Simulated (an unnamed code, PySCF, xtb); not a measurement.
Reaction R1 + R2 → P1, each structure at its B3LYP-D3(BJ)/def2-TZVP stationary point, reached from a drawn start (curvature not checked).
R1, FH5OSi (SMILES F[SiH3].O) (charge 0, multiplicity 1):
```xyz
8

Si    -0.01990    -0.05615     1.08071
F      0.08057    -0.12479     2.69350
H      1.37379    -0.03933     0.59333
H     -0.73947     1.19224     0.77034
H     -0.74750    -1.26822     0.66482
O     -0.25680     0.06900    -1.66189
H      0.11399     0.87945    -2.02764
H      0.19531    -0.65220    -2.11306
```
P1, FH7O2Si (SMILES F[SiH3].O.O) (charge 0, multiplicity 1):
```xyz
11

Si    -0.02633    -0.70614     1.54109
F      0.01478    -0.47845     3.14728
H      1.35814    -1.06138     1.17957
H     -0.44491     0.61056     1.01212
H     -1.01213    -1.77519     1.32632
O     -0.12808    -0.98291    -1.05695
H     -0.00788    -0.08361    -1.41613
H      0.58902    -1.51530    -1.41523
O      0.14069     1.75053    -1.59465
H      0.07846     2.01819    -0.66927
H     -0.56175     2.22360    -2.05406
```
R2: H2O (SMILES O), charge 0, multiplicity 1.

| level | reaction energy (kJ/mol) | minus MP2/CBS(aug-cc-pV(T+d)Z, aug-cc-pV(Q+d)Z) + ΔCCSD(T)/aug-cc-pV(T+d)Z |
|---|---|---|
| GFN1-xTB | -38.6 | -9.8 |
| GFN2-xTB | -28.4 | 0.5 |
| HF/aug-cc-pV(D+d)Z | -14.7 | 14.2 |
| HF/aug-cc-pV(Q+d)Z | -13.0 | 15.9 |
| SVWN5/def2-TZVPPD | -51.3 | -22.4 |
| PBE/def2-TZVPPD | -29.3 | -0.4 |
| PBE-D4/def2-TZVPPD | -32.8 | -4.0 |
| revPBE-D3(BJ)/def2-TZVPPD | -27.0 | 1.8 |
| B3LYP-D4/def2-TZVPPD | -29.3 | -0.4 |
| BHLYP-D3(BJ)/def2-TZVPPD | -30.2 | -1.3 |
| M06-2X/def2-TZVPPD | -29.5 | -0.6 |
| CAM-B3LYP-D4/def2-TZVPPD | -31.8 | -2.9 |
| B2PLYP/def2-TZVPPD | -25.9 | 3.0 |
| B2PLYP-D4/def2-TZVPPD | -28.5 | 0.4 |
| MP2/aug-cc-pV(T+d)Z | -29.7 | -0.9 |
| MP2/aug-cc-pV(Q+d)Z | -28.9 | -0.1 |
| MP2/CBS(aug-cc-pV(T+d)Z, aug-cc-pV(Q+d)Z) | -28.7 | 0.2 |
| SCS-MP2/aug-cc-pV(D+d)Z | -26.7 | 2.2 |
| CCSD(T)/aug-cc-pV(D+d)Z | -30.3 | -1.5 |
| MP2/CBS(aug-cc-pV(T+d)Z, aug-cc-pV(Q+d)Z) + ΔCCSD(T)/aug-cc-pV(T+d)Z | -28.9 | 0.0 |

 The comparison column counts from a level with limits of its own.

P less R. No zero-point or thermal terms. One arrangement of each flexible species, with no search for the lowest. No counterpoise correction.

Correlated levels freeze the cores. CBS(a, b) extrapolates the correlation energy as X⁻³ and adds the Hartree–Fock energy of set b.

Codes used: unnamed code; PySCF for M06-2X and the D3/D4 terms; xtb for the GFN methods. Each number belongs to the level named beside it.
